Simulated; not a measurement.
The cluster Ge₂C₃, relaxed as a quintet with UKS PBE-D4/def2-SVP, starting from the PBE-D4/def2-SVP geometry of the neutral singlet. Force threshold 0.02 eV/Å.

The relaxation made no stability test and no search for a lower SCF solution. At PBE-D4/def2-SVP a singlet of charge 0 lies 2.70 eV below the quintet, each at its own geometry. The structure comes from a short search, and lower isomers may exist.

Start:

Cartesian coordinates in Å:
```
Ge -1.0243 -2.6723 -1.1783
Ge 1.0123 2.6865 1.1559
C 0.4407 1.1207 0.4976
C 0.0043 -0.0055 0.0088
C -0.4330 -1.1295 -0.4840
```

```json
{"step": "1", "energy (eV)": "-116103.6037", "largest force component (eV/Å)": "2.507", "SCF passes": "20"}
{"step": "2", "energy (eV)": "-116103.9204", "largest force component (eV/Å)": "1.149", "SCF passes": "23"}
{"step": "3", "energy (eV)": "-116104.0102", "largest force component (eV/Å)": "0.176", "SCF passes": "24"}
{"step": "4", "energy (eV)": "-116104.0125", "largest force component (eV/Å)": "0.038", "SCF passes": "24"}
{"step": "5 (rejected)", "energy (eV)": "-116104.0121", "largest force component (eV/Å)": "0.149", "SCF passes": "23"}
{"step": "6", "energy (eV)": "-116104.0126", "largest force component (eV/Å)": "0.005", "SCF passes": "18"}
```

Force components are those of the run's own axes.

End:

```xyz
5

Ge   -1.068   -2.800   -1.221
Ge    1.067    2.802    1.219
C     0.430    1.126    0.491
C     0.000   -0.001    0.001
C    -0.429   -1.127   -0.490
```

By distances, no bond broke or formed. The bond that changes most is Ge2–C3, from 1.79 to 1.94 Å (atoms count from 1).

No frequencies were taken in this run, so the end may be a saddle point.

Run time 4.9 s (4 threads of Arm Neoverse V2 on a shared host).
